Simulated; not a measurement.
The same path of Cl$_{2}$FGeH (5 atoms, charge 0, multiplicity 1) was run 3 times with different band settings. Lost on the way: Ge1–H2, Ge1–F3. Made: H2–F3.

The calculation used an electronic-structure code, RKS BLYP-D4/def2-mTZVP.

Relaxed end points:

```xyz
5
Properties=species:S:1:pos:R:3
Ge 0.182 0.000 0.228
H 0.184 0.000 1.766
F 1.845 0.000 -0.345
Cl -0.764 1.776 -0.582
Cl -0.764 -1.776 -0.582
```

```xyz
5
Properties=species:S:1:pos:R:3
Ge -1.085 0.002 0.265
H 1.924 -0.005 1.696
F 1.583 0.003 0.815
Cl -0.867 1.740 -1.149
Cl -0.870 -1.740 -1.143
```

Common settings: spring 5.0 eV/Å²; optimiser quadratic models (default); start path through a guess of the saddle point; force threshold 0.05 eV/Å; end points relaxed.

| run | movable images | climbing image | iteration limit |
| --- | --- | --- | --- |
| 1 | 9 | yes | 60 |
| 2 | 6 | no | 60 |
| 3 | 9 | yes | 10 |

Question: What does each run give, and how far can it be trusted?

Answer: Run 1: converged after 8 iterations, highest image 2.039 eV above the first end. A vibrational analysis at the climbing image gives one clearly imaginary mode, 1184i cm⁻¹: a first-order saddle point.
Run 2: converged after 6 iterations, highest image 2.011 eV above the first end. No image climbed, so the highest image needn't sit at the top of the path.
Run 3: converged after 8 iterations, highest image 2.039 eV above the first end. Another band between the same ends (9 images) ends at a top of the same energy, where a vibrational analysis finds 1 clearly imaginary mode.
The orbitals stay closed-shell, which can raise the energy where a bond breaks towards radicals; this wasn't checked here.

Wall time of the runs: BLYP-D4/def2-mTZVP relaxation (2 runs, 5 atoms), 5.4 to 10 s each; BLYP-D4/def2-mTZVP vibrational analysis, 15 s; BLYP-D4/def2-mTZVP path search (3 runs, 5 atoms), 32 to 60 s each. They ran on 4 threads of Arm Neoverse V2. Launch command: `dft run input.yaml --threads 4 --pin off --max-ram 5120MiB --backend cpu --events-out ev --progress --plain --runs-dir out`. This isn't a like-for-like benchmark. The hosts were shared with other jobs. The program was a development build.
